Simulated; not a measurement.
Geometry optimisation, DFT PBE-D3(BJ), scalar-relativistic, plane waves, PAW.

The input (input.yaml):

```yaml
crystal:
  lattice:
    - [7.67918, 0.0, 0.0]
    - [0.0, 7.67918, 0.0]
    - [0.0, 0.0, 18.79802]
  atoms:
    - { symbol: H, position: [0.40939201, 0.0, 0.05319709] }
    - { symbol: H, position: [0.09060797, 0.0, 0.05319709] }
    - { symbol: H, position: [0.90939198, 0.0, 0.05319709] }
    - { symbol: H, position: [0.59060795, 0.0, 0.05319709] }
    - { symbol: H, position: [0.40939201, 0.49999998, 0.05319709] }
    - { symbol: H, position: [0.09060797, 0.49999998, 0.05319709] }
    - { symbol: H, position: [0.90939198, 0.49999998, 0.05319709] }
    - { symbol: H, position: [0.59060795, 0.49999998, 0.05319709] }
    - { symbol: Si, position: [0.24999999, 0.0, 0.09923918] }
    - { symbol: Si, position: [0.74999997, 0.0, 0.09923918] }
    - { symbol: Si, position: [0.24999999, 0.49999998, 0.09923918] }
    - { symbol: Si, position: [0.74999997, 0.49999998, 0.09923918] }
    - { symbol: Si, position: [0.24999999, 0.24999999, 0.17145423] }
    - { symbol: Si, position: [0.74999997, 0.24999999, 0.17145423] }
    - { symbol: Si, position: [0.24999999, 0.74999997, 0.17145423] }
    - { symbol: Si, position: [0.74999997, 0.74999997, 0.17145423] }
    - { symbol: Si, position: [0.0, 0.24999999, 0.24366928] }
    - { symbol: Si, position: [0.49999998, 0.24999999, 0.24366928] }
    - { symbol: Si, position: [0.0, 0.74999997, 0.24366928] }
    - { symbol: Si, position: [0.49999998, 0.74999997, 0.24366928] }
    - { symbol: Si, position: [0.0, 0.0, 0.31588433] }
    - { symbol: Si, position: [0.49999998, 0.0, 0.31588433] }
    - { symbol: Si, position: [0.0, 0.49999998, 0.31588433] }
    - { symbol: Si, position: [0.49999998, 0.49999998, 0.31588433] }
    - { symbol: Si, position: [0.24999999, 0.09690689, 0.38277968] }
    - { symbol: Si, position: [0.74999997, 0.09690689, 0.38277968] }
    - { symbol: Si, position: [0.24999999, 0.40309309, 0.38277968] }
    - { symbol: Si, position: [0.74999997, 0.40309309, 0.38277968] }
    - { symbol: F, position: [0.74999997, 0.01920551, 0.46802907] }
    - { symbol: F, position: [0.24999999, 0.48079447, 0.46802907] }
    - { symbol: F, position: [0.74999997, 0.48079447, 0.46802907] }
    - { symbol: Ta, position: [0.91666662, 0.32693148, 0.55048456] }
basis:
  ecutwfc: 420.0
kpoints:
  mp_grid: { grid: [2, 2, 1] }
hamiltonian:
  xc: pbe
  dispersion: d3bj
  pseudopotentials: { kind: paw, paw: { folder: soft_1 } }
scf:
  occupations: { method: fermi_dirac, width: 0.02 }
  lower_state_search: "off"
relax:
  f_tol: 0.03
  max_steps: 60
  adjacent_minimum: "off"
  constraints: [{ sites: [0, 1, 2, 3, 4, 5, 6, 7, 8, 9, 10, 11] }]
```

Launched with:

```bash
$ dft run input.yaml --threads 2 --pin off --max-ram 5120MiB --backend cpu --events-out ev --progress --plain --runs-dir out
```

Problem. Where does it end, and by what steps?

Solution. It converged. Limits of this set-up: coarse k mesh, thin slab, slab without dipole correction. After 31 steps the energy has fallen by 7.650 eV; F31 moved furthest, 2.88 Å. Parted: Si26–F29 (1.71 → 3.29 Å), Si28–F31 (1.71 → 3.46 Å). Joined: Si21–Ta32 (5.11 → 3.04 Å), Si25–Ta32 (4.43 → 2.55 Å), Si26–Ta32 (3.83 → 2.48 Å), F29–Ta32 (3.10 → 1.86 Å).

| step | energy less start (eV) | largest force component (eV/Å) | accepted |
| --- | --- | --- | --- |
| 0 | 0.0000 | 1.504 | yes |
| 2 | -0.8799 | 0.920 | yes |
| 4 | -1.5130 | 1.533 | yes |
| 6 | -2.3449 | 1.562 | yes |
| 8 | -3.3301 | 1.503 | yes |
| 10 | -4.1504 | 0.708 | yes |
| 12 | -5.0564 | 1.049 | yes |
| 14 | -5.8173 | 1.023 | yes |
| 16 | -6.4426 | 0.587 | yes |
| 18 | -6.8246 | 0.644 | yes |
| 20 | -7.2786 | 0.302 | yes |
| 22 | -7.4674 | 0.243 | yes |
| 24 | -7.5655 | 0.215 | yes |
| 26 | -7.6283 | 0.685 | yes |
| 28 | -7.6499 | 0.055 | yes |
| 30 | -7.6477 | 0.099 | no |
| 31 | -7.6505 | 0.018 | yes |

```xyz
32
Lattice="7.6792 0.0000 0.0000 0.0000 7.6792 0.0000 0.0000 0.0000 18.7980" Properties=species:S:1:pos:R:3
H 3.144 0.000 1.000
H 0.696 0.000 1.000
H 6.983 0.000 1.000
H 4.535 0.000 1.000
H 3.144 3.840 1.000
H 0.696 3.840 1.000
H 6.983 3.840 1.000
H 4.535 3.840 1.000
Si 1.920 0.000 1.865
Si 5.759 0.000 1.865
Si 1.920 3.840 1.865
Si 5.759 3.840 1.865
Si 1.913 1.925 3.147
Si 5.726 1.920 3.157
Si 1.948 5.739 3.269
Si 5.761 5.770 3.269
Si -0.015 1.963 4.419
Si 3.812 1.909 4.497
Si 0.018 5.753 4.630
Si 3.861 5.675 4.724
Si -0.069 0.117 5.805
Si 3.696 0.046 5.936
Si 0.023 3.766 5.883
Si 4.045 3.658 6.049
Si 1.787 0.786 7.177
Si 5.664 0.669 6.999
Si 1.970 3.210 7.048
Si 5.986 3.091 7.410
F 7.310 -0.666 9.510
F 1.877 3.756 8.590
F 7.513 1.979 10.306
Ta 7.434 1.004 8.706
```

Run time: 7.5 min on 2 threads of Arm Neoverse V1, on a shared host, peak memory 1.7 GiB.
